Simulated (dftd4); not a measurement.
C2H4N, charge -1, singlet, geometry from GFN2-xTB; D4 for r2scan in dftd4.

The dftd4 input:
```
$ dftd4 mol.xyz --func r2scan --charge -1 --json dftd4.json --noedisp --property

# file mol.xyz
7

C      0.00053708    -0.29763305     0.73739135
N      0.02207973     0.89812000    -0.00210434
C     -0.01524667    -0.30069722    -0.73598944
H     -0.91663414    -0.64909318     1.27941084
H     -0.94380325    -0.65436763    -1.25676992
H      0.91065294    -0.69406156     1.25992935
H      0.88348383    -0.69933602    -1.27625141
```

It wrote (shortened):

```
                    ____  _____ _____     ____  _  _
      -------------|  _ \|  ___|_   _|---|  _ \| || |------------
     |             | | | | |_    | | ___ | | | | || |_           |
     |             | |_| |  _|   | ||___|| |_| |__   _|          |
     |             |____/|_|     |_|     |____/   |_|            |
     |             ===================================           |
     |            E. Caldeweyher, S. Ehlert & S. Grimme          |
     |          Mulliken Center for Theoretical Chemistry        |
     |                    University of Bonn                     |
      -----------------------------------------------------------

Rational (Becke-Johnson) damping: r2scan-D4-ATM
---------------------
  s6         1.0000
  s8         0.6019
  s9         1.0000
  a1         0.5156
  a2         5.7734
 alp        16.0000
--------------------

Atomic data, radii in Ångström:
------------------------------------------------------
   Z          R(cov)      r4/r2   hardness         EN
------------------------------------------------------
   6 C        1.0000     1.6431     0.4220     2.5500
   7 N        0.9467     1.4350     0.5044     3.0400
   1 H        0.4267     1.0622     0.4726     2.2000
------------------------------------------------------

Atomic reference systems (in atomic units):
----------------------------------------------------------------------------
   Z        #      CN     q+Z       C6(AA)   #      CN     q+Z       C6(AA)
----------------------------------------------------------------------------
   6 C      1  0.0000  6.0000      49.3833   2  0.9189  5.8288      52.1688
            3  1.9079  5.8579      35.6972   4  2.8312  5.7775      35.8445
            5  3.7487  5.7435      28.6317   6  2.9183  5.8956      32.2504
            7  0.8556  6.2103      25.6194
   7 N      1  0.0000  7.0000      25.3714   2  0.8583  6.6470      32.5496
            3  1.8399  6.6987      28.5877   4  2.5804  6.1757      42.3910
            5  0.9809  7.0000      18.1534
   1 H      1  0.0000  1.0000       7.6362   2  0.8942  1.0000       3.0374
----------------------------------------------------------------------------

Atomic properties (in atomic units):
----------------------------------------------------------------------------
     #    Z              CN          q      C6(AA)        C8(AA)   alpha(0)
----------------------------------------------------------------------------
     1    6 C        3.7260    -0.1554     26.4023      763.6012     7.4231
     2    7 N        1.8181    -0.6034     37.6023      829.5364     9.1191
     3    6 C        3.7260    -0.1554     26.4023      763.6012     7.4231
     4    1 H        0.9194    -0.0214      3.4596       41.8207     2.9090
     5    1 H        0.9194    -0.0214      3.4596       41.8207     2.9090
     6    1 H        0.9194    -0.0214      3.4596       41.8207     2.9090
     7    1 H        0.9194    -0.0214      3.4596       41.8207     2.9090
----------------------------------------------------------------------------

Molecular properties (in atomic units):
----------------------------------------
 molecular C6                 567.5060
 molecular C8               12063.3204
----------------------------------------

Dispersion energy:      -9.7847798210797E-04 Eh

[Info] JSON dump of results written to 'dftd4.json'
```
